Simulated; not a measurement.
CH4FGaS, SMILES `FC[S][GaH2]`. Charge 0, multiplicity 1. The structure was optimised at the PBE0-D4/def2-TZVP level. It is one conformer, not always the lowest.

```xyz
8

F     1.370   -0.294    1.473
C     0.358   -0.987    0.853
S     0.431   -0.811   -0.943
Ga   -0.482    1.178   -1.186
H    -0.592   -0.621    1.245
H     0.481   -2.048    1.080
H    -1.087    1.815    0.105
H    -0.480    1.768   -2.627
```

What is the dipole moment at PBE/def2-TZVPP? (Best estimate.)

The program gave: 1.44 D, with components (-1.43, -0.04, 0.15) D in this frame, pointing from negative to positive charge.

And with r2SCAN, B3LYP, ωB97M-V? (Best estimate.)

The calculation gave: r2SCAN 1.53 D, B3LYP 1.57 D, ωB97M-V 1.61 D.

Give the Mulliken charges with PBE, ωB97M-V, B3LYP in def2-TZVPP. (Best estimate.)

Computed: 
```csv
atom,PBE,ωB97M-V,B3LYP
F1,-0.18,-0.21,-0.23
C2,0.02,-0.02,0.04
S3,-0.18,-0.18,-0.19
Ga4,0.17,0.17,0.22
H5,0.11,0.13,0.11
H6,0.12,0.14,0.12
H7,-0.04,-0.02,-0.05
H8,-0.02,0.00,-0.03
```

B3LYP here is the variant with VWN-RPA as its local correlation; programs differ in this.

Wall times of runs on this molecule (8 atoms): PBE0-D4/def2-TZVPP single point, 1.9 s; B97M-V/def2-TZVPP single point, 6 s; wB97M-V/def2-TZVPP single point, 7 s; PBE0-D4/def2-TZVP relaxation, 54 s; PBE0-D4/def2-TZVP vibrational analysis, 73 s. They ran on 4 threads of Arm Neoverse V2. The hosts were shared, so the times are rough. The program was a development build.
